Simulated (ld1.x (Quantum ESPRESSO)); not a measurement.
Building the RRKJ potential for thorium (Th) (LDA (PZ), scalar-relativistic).

ld1.x (Quantum ESPRESSO) 7.5 input, shortened:

```
&input
   title='Th', zed=90., rel=1, dft='PZ', iswitch=3,
   config='[Rn] 5f0 6d2 7s0 7p0'
 /
 &inputp
   pseudotype=2, tm=.false., lloc=-1, rcloc=1.55,
   nlcc=.false.
 /
4
7S  1  0   0.00   0.00  2.85  2.85  0.0
6P  2  1   6.00   0.00  1.90  1.90  0.0
6D  3  2   2.00   0.00  2.95  2.95  0.0
5F  4  3   0.00   0.00  2.05  2.05  0.0
 &test
   configts(1)='5f0 6p6 6d2 7s0 7p0'
 /
```

All-electron outer shells of the reference configuration (LDA (PZ), scalar-relativistic, ld1.x):

| shell | level (eV) | outermost node (bohr) | outermost maximum (bohr) |
| --- | --- | --- | --- |
| 5d | -104.06 | 0.44 | 0.84 |
| 6s | -59.16 | 0.81 | 1.40 |
| 6p | -36.37 | 0.92 | 1.67 |
| 5f | -16.90 | 0.46 | 1.15 |
| 7s | -15.30 | 1.80 | 3.24 |
| 6d | -15.11 | 1.12 | 2.34 |
| 7p | -10.40 | 2.20 | 4.06 |

Question: Is a potential produced?

Answer: No. ld1.x (Quantum ESPRESSO) 7.5 stopped with "compute_chi: n is too large": the Bessel-function wave could not be built (negative determinant in compute_phi), and the routine for χ then failed on it.

Time and hardware: the calculation behind this lasted 0.16 s of wall time on one thread (processor not recorded).
